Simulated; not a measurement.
Method: scalar-relativistic Kohn-Sham, LDA (Slater exchange, VWN5 correlation), spin-unpolarised, spherical densities, finite nucleus; Fermi nuclear charge, rms radius of each element as measured or else 0.836 A^(1/3) + 0.57 fm; computed with a radial shooting solver on a logarithmic mesh with Libxc functionals. Response by self-consistent Sternheimer equations with the Hartree and adiabatic LDA kernel, the relativistic mass of each level held fixed and spin-orbit coupling left out. For heavy and open-shell atoms this level of theory can miss by tens of per cent. Rank Fr, Cd+, Tl3+, Ca, W2+ (NIST ground configurations) by static dipole polarisability, largest first.

Answer. Fr 288.8, Ca 146.5, Cd+ 20.56, W2+ 14.11, Tl3+ 5.377 bohr^3.

Run times: 5 timed runs behind this needed 0.36 to 1.2 s of wall time each (median 0.9 s), on one thread (processor not recorded).
